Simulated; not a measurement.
The numbers below are computed, except where a source is named.
Q: The mean radii <r> (bohr) of the occupied orbitals of an atom or ion are listed with their occupations. Level of theory: Dirac Kohn-Sham, BLYP, spin-unpolarised, spherical densities, finite nucleus; Fermi nuclear charge, rms radius of each element as measured or else 0.836 A^(1/3) + 0.57 fm (a radial shooting solver on a logarithmic mesh with Libxc functionals).

orbital  occ.      <r>
1s1/2       2  0.01366
2s1/2       2  0.05636
2p1/2       2  0.04559
2p3/2       4  0.05571
3s1/2       2   0.1431
3p1/2       2   0.1340
3p3/2       4   0.1505
3d3/2       4   0.1290
3d5/2       4   0.1339

Name the element and its charge. Open shells, if any, fill j = l - 1/2 first.

A: Z = 92, uranium, charge +66: U66+ in [Ar] 3d8. The 1s radius gives Z: for a bare nucleus <r> = (2 gamma + 1)/(2Z) with gamma = sqrt(1 - (Z/c)^2), 0.01349 bohr for Z = 92, and screening makes it slightly larger (0.01366 here). The occupations add up to 26, and the charge is Z minus that.

The calculation behind this took 0.06 s of wall time on one thread (processor not recorded).
